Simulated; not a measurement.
lithium fluoride (FLi), singlet, geometry from GFN2-xTB (such geometries of metal compounds can be far from the true shape); HF/aug-cc-pVDZ run with an electronic-structure code.

This input is right and runs as meant.

The program was given this input:
Input:
```yaml
crystal:
  periodic: [false, false, false]
  atoms:
    - {symbol: Li, position_ang: [-0.00000000, -0.00000000, -1.14043347]}
    - {symbol: F, position_ang: [0.00000000, 0.00000000, 0.38014449]}
basis:
  gaussian:
    orbitals: aug-cc-pVDZ
hamiltonian:
  xc: hf
```

It converges to -106.95617 Eh.

Edit:
```diff
   xc: hf
+total_charge: 1
```

### Question
What happens when this is run?

### Answer
The charge was typed as 1. The run ends without an error, but with the wrong result: -106.59537 Eh against -106.95617 Eh for the correct input (226.4 kcal/mol). Signs: <S^2> 0.75 in place of 0.00.

Edit:
Input:
```diff
-    - {symbol: F, position_ang: [0.00000000, 0.00000000, 0.38014449]}
+    - {symbol: F, position_ang: [0.00000000, 0.00000000, -0.68426008]}
 basis:
```

### Question
Predict the outcome of the edited job.

### Answer
Two atoms were placed far too close. The run ends without an error, but with the wrong result: -102.71226 Eh against -106.95617 Eh for the correct input (4.24 Eh).

Edit:
```diff
   xc: hf
+magnetization: {spin_polarized: true, initial_magnetization: 1}
```

### Question
Predict the outcome of the edited job.

### Answer
initial_magnetization was given the multiplicity, not the unpaired electrons. The program stops before any SCF cycle: `Error: a molecule whose nuclei and cores have a total charge of 12 cannot have a net charge of 0 together with 1 unpaired electrons`.

Edit:
Input:
```diff
   gaussian:
-    orbitals: aug-cc-pVDZ
+    orbital: aug-cc-pVDZ
 hamiltonian:
```

### Question
What does the program do after this edit?

### Answer
A key is misspelt. The program stops before any SCF cycle: `Error: YAML parse error: error: line 8 column 5: unknown field 'orbital', expected one of orbitals, fitting, final_grid, nuclear_model, ghost_atoms, point_charges, symmetry_tolerance_ang, pivot_positions_ang, initial_orbitals, maximum_overlap, occupation`.
